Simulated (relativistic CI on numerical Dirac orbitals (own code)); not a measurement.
Radial Dirac CI calculation of Lv75+: levels, rates and radial parameters.

Command:

```sh
python run_levels.py task.json out
```

Input:

```
atom Lv  Z=116  charge=75  electrons=41
nucleus A=293  rms_radius_fm=6.1226
hamiltonian dirac-coulomb  breit=on  qed=on  c_scale=1
orbitals kli  potential=per-configuration
slater_scale 1
correlation none
mixing on
configurations
  [Kr] 4d5
  [Kr] 4d4 4f
  [Kr] 4d3 4f2
  [Ar] 3d10 4s2 4p5 4d6
  [Ar] 3d10 4s2 4p4 4d7
  [Ar] 3d10 4s2 4p5 4d5 4f
  [Ar] 3d10 4s 4p6 4d6
  [Ar] 3d10 4s2 4p5 4d4 4f2
  [Ar] 3d10 4s 4p6 4d5 4f
  [Kr] 4d3 4f 5s
  [Kr] 4d4 5s
  [Ar] 3d10 4p6 4d7
  [Kr] 4d3 4f 5p
  [Kr] 4d4 5p
  [Ar] 3d10 4s 4p5 4d7
  [Ar] 3d10 4p6 4d5 4f2
  [Ar] 3d10 4s 4p6 4d4 4f2
  [Kr] 4d3 5s2
  [Ar] 3d10 4s2 4p5 4d5 5s
  [Kr] 4d4 5d
  [Ar] 3d10 4s2 4p4 4d6 5s
  [Kr] 4d4 5g
  [Kr] 4d3 5p2
  [Kr] 4d4 6s
  [Ar] 3d10 4s 4p6 4d5 5s
  [Ar] 3d10 4s2 4p4 4d5 5s2
  [Ar] 3d10 4s 4p6 4d4 5s2
end
```

Hardware: one thread of Intel Xeon 6975P-C, on a shared host. Rates were computed among at most 500 levels.

How large is the problem, and how long does it take?

27966 determinants at the lowest M give 27966 levels; 192 SCF iterations in all; about 330 s of CPU and 2.5 GiB at the peak.
